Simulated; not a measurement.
Ideal-gas functions of `[SiH3]Br` at 600 K and 1 bar, from a frequency run at PBE0-D4/def2-TZVP.

Molar mass 111.01 g/mol, point group C3v (symmetry number 3), electronic degeneracy 1, moments of inertia 5.968, 118.425, 118.425 u Å². Harmonic wavenumbers (cm⁻¹, unscaled): 430, 624, 624, 924, 943, 943, 2246, 2262, 2262.

Use S(trans) = R[1.5 ln M + 2.5 ln T − 1.1517]; rotational temperatures θ = 24.2544 K / I; S(rot) = R[ln(√π/σ · √(T³/θAθBθC)) + 1.5]; for each mode x = 1.438777 ν̃/T, S = R[x/(eˣ − 1) − ln(1 − e⁻ˣ)] and H = RT x/(eˣ − 1); 1 cm⁻¹ = 0.0119627 kJ/mol; R = 8.31446 J/(mol·K).

By hand: the entropy, in J/(mol·K).

Translation 182.1. Rotation: θ = 4.0641, 0.2048, 0.2048 K, giving 95.2. Vibration, mode by mode: 8.42, 5.70, 5.70, 3.22, 3.10, 3.10, 0.24, 0.24, 0.24, in all 30.0. Electronic 0.0. Sum 307.3 J/(mol·K).

By hand: H − E and G − E in kJ/mol, counted from the electronic energy.

Zero-point energy ½ × 11258 × 0.0119627 = 67.3; thermal vibration 11.5; translation, rotation and pV give 4 RT = 20.0. H − E = 98.8 kJ/mol, and G − E = 98.8 − 600 × 307.3/1000 = -85.6 kJ/mol.

Vibration gives 10 % of the entropy.

Wall-clock times of runs on this molecule (5 atoms): PBE0-D4/def2-TZVP relaxation, 5.5 s; PBE0-D4/def2-TZVP vibrational analysis, 20 s. They ran on 4 threads of Arm Neoverse V1. The hosts were shared, so the times are rough. The program was a development build.
